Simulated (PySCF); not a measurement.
**Core levels of `[Cl][Pd-2]([Cl])([Cl])([Cl])([Cl])[Cl]`, [Cl6Pd]2-**

Geometry:
```
atom   x (Å)   y (Å)   z (Å)
 Pd1   0.000  -0.001   0.000
 Cl2  -0.019  -0.011   2.324
 Cl3   0.020   0.010  -2.325
 Cl4   2.324   0.004   0.020
 Cl5  -2.326   0.004  -0.022
 Cl6  -0.008   2.322   0.011
 Cl7   0.009  -2.328  -0.008
```

Total charge -2.

Level of theory for the core levels: PBE0/x2c-SVPall-2c (x2c-SVPall-2c with s functions decontracted on Pd), IEF-PCM water, finite nuclei, GFN2-xTB geometry (PySCF 2.14.0). The geometry comes from tight binding, so the shape of the complex may be an artefact.

Spinor energies are not binding energies: they lack relaxation and carry the functional's self-interaction error, while the splittings of deep shells compare well with spectra.

Question: List the spinor energies −ε of Pd1 between 25 eV and 9 keV with their spin–orbit splittings (two-component X2C with spin–orbit coupling (screened-nuclear two-electron part)).

Answer: 
```csv
shell,−ε (eV),splitting (eV)
2s,3562.3,
2p1/2,3302.3,159.50
2p3/2,3142.8,
3s,656.6,
3p1/2,553.5,28.10
3p3/2,525.4,
3d3/2,343.5,5.48
3d5/2,338.1,
4s,96.33,
4p1/2,63.81,4.64
4p3/2,59.17,
```

Time and hardware: the PySCF run behind this (7 atoms in its input) needed 7.2 min of wall time on one thread of Arm Neoverse V2, with a peak memory of 1.6 GiB. The host was shared with other jobs, which can slow a run.
